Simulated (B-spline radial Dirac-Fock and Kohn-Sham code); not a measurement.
## Scattering functions of Ce³⁺

System: cerium as Ce³⁺, configuration [Xe] 5d1 (an excited configuration).

Input file task.json (cfg lists n, l and occupation; rrms is the nuclear radius in fm):

```json
{"items": [{
  "Z": 58,
  "q": 3,
  "cfg": [[1, 0, 2], [2, 0, 2], [2, 1, 6], [3, 0, 2], [3, 1, 6], [3, 2, 10], [4, 0, 2], [4, 1, 6], [4, 2, 10], [5, 0, 2], [5, 1, 6], [5, 2, 1]],
  "A": 140,
  "rrms": 4.8771,
  "do": ["scatter"],
  "s": [0.0, 0.05, 0.1, 0.15, 0.2, 0.25, 0.3, 0.35, 0.4, 0.45, 0.5, 0.6, 0.7, 0.8, 0.9, 1.0, 1.1, 1.2, 1.4, 1.6, 1.8, 2.0, 2.5, 3.0, 3.5, 4.0, 5.0, 6.0],
  "pz": [0, 0.1, 0.15, 0.21, 0.31, 0.46, 0.67, 0.99, 1.4, 2.1, 3.1, 4.5, 6.7, 9.8, 14.0, 21.0, 31.0, 45.0, 66.0, 96.0, 140.0],
  "hv_scatter": [1000, 2000, 5000, 8047.8, 17479.3, 20000, 100000, 200000]
}]}
```

Launch: `python xray_run.py task.json out`

Calculated with a radial finite-basis atomic code, using Dirac-Fock orbitals of the configuration average with a finite nucleus. f₀ is the Fourier transform of the spherical electron density, S the Waller-Hartree incoherent function, and s = sin θ/λ. The electron scattering factor follows from the Mott-Bethe formula f_e = 0.023934 Å⁻¹·(Z − f₀)/s².

| s (Å⁻¹) | f₀ | S | f_e (Å) |
| --- | --- | --- | --- |
| 0 | 55.000 | 0.000 | – |
| 0.05 | 54.250 | 0.777 | 35.899 |
| 0.1 | 52.187 | 2.733 | 13.913 |
| 0.15 | 49.267 | 5.155 | 9.290 |
| 0.2 | 46.001 | 7.590 | 7.180 |
| 0.25 | 42.786 | 9.912 | 5.826 |
| 0.3 | 39.839 | 12.101 | 4.830 |
| 0.35 | 37.232 | 14.121 | 4.058 |
| 0.4 | 34.941 | 15.928 | 3.449 |
| 0.45 | 32.907 | 17.518 | 2.966 |
| 0.5 | 31.065 | 18.930 | 2.579 |
| 0.6 | 27.792 | 21.442 | 2.008 |
| 0.7 | 24.950 | 23.763 | 1.614 |
| 0.8 | 22.528 | 25.964 | 1.327 |
| 0.9 | 20.529 | 28.030 | 1.107 |
| 1 | 18.912 | 29.935 | 0.936 |
| 1.1 | 17.599 | 31.657 | 0.799 |
| 1.2 | 16.498 | 33.187 | 0.690 |
| 1.4 | 14.639 | 35.715 | 0.529 |
| 1.6 | 12.952 | 37.706 | 0.421 |
| 1.8 | 11.351 | 39.359 | 0.345 |
| 2 | 9.883 | 40.794 | 0.288 |
| 2.5 | 7.147 | 43.713 | 0.195 |
| 3 | 5.682 | 45.921 | 0.139 |
| 3.5 | 4.902 | 47.622 | 0.104 |
| 4 | 4.349 | 48.957 | 0.080 |
| 5 | 3.350 | 50.852 | 0.052 |
| 6 | 2.506 | 52.029 | 0.037 |

f₀ starts at the number of electrons, 55, and has fallen to half at s ≈ 0.61 Å⁻¹. The sum of ⟨r²⟩ over the electrons is 41.61 bohr². For an ion f_e diverges as s goes to zero, because of the net charge.
